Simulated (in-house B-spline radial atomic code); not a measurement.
**Binding energies in the polonium ion Po¹⁶⁺**

NIST's tabulated ground configuration is [Xe] 4f14; each binding energy is the energy of the ion with one electron taken from that subshell, relaxed, less that of the parent. All numbers are computed (Dirac-Hartree-Fock, average of configuration; Fermi nucleus of rms radius 5.5628 fm) with an all-electron radial atomic-structure program (B-spline basis), not measured. Energies include first-order Breit, QED and recoil terms.

| subshell | X-ray name | binding energy (eV) | -ε (eV) | relaxation (eV) |
| --- | --- | --- | --- | --- |
| 1s | K | 93445.5 | 94070.4 | 87.9 |
| 2s | L1 | 17284.6 | 17404.7 | 49.4 |
| 2p1/2 | L2 | 16588.9 | 16713.2 | 54.5 |
| 2p3/2 | L3 | 14160.5 | 14253.0 | 50.0 |
| 3s | M1 | 4505.5 | 4544.9 | 24.6 |
| 3p1/2 | M2 | 4194.3 | 4234.1 | 25.9 |
| 3p3/2 | M3 | 3642.5 | 3674.0 | 23.5 |
| 3d3/2 | M4 | 3140 | 3172.2 | 26.7 |
| 3d5/2 | M5 | 3025.4 | 3054.9 | 25.8 |
| 4s | N1 | 1331.9 | 1342.7 | 7.3 |
| 4p1/2 | N2 | 1195.2 | 1205.6 | 7.3 |
| 4p3/2 | N3 | 1056.6 | 1064.3 | 6.1 |
| 4d3/2 | N4 | 833.9 | 841.0 | 6.2 |
| 4d5/2 | N5 | 807.9 | 814.2 | 5.9 |
| 4f5/2 | N6 | 517.8 | 523.9 | 6.2 |
| 4f7/2 | N7 | 511.9 | 517.6 | 6.0 |
| 5s | O1 | 492.5 | 494.2 | 0.8 |
| 5p1/2 | O2 | 436.1 | 437.6 | 0.8 |
| 5p3/2 | O3 | 403 | 403.9 | 0.6 |

Relaxation = -ε minus the binding energy without Breit, QED and recoil terms.

**Question.** What does it cost to remove both a 2s and a 5p3/2 electron?

**Answer.** 17721 eV, which is 33.84 eV more than the two single binding energies together.

**Question.** What does it cost to remove both a 4f7/2 and a 4f5/2 electron?

**Answer.** 1076.6 eV, which is 46.9 eV more than the two single binding energies together.

**Question.** What does it cost to remove both a 2p1/2 and a 5p3/2 electron?

**Answer.** 17026 eV, which is 34.15 eV more than the two single binding energies together.

Timing: 25 timed runs behind this took 0.77 to 1.4 s of wall time each (median 0.83 s), on one thread (processor not recorded).
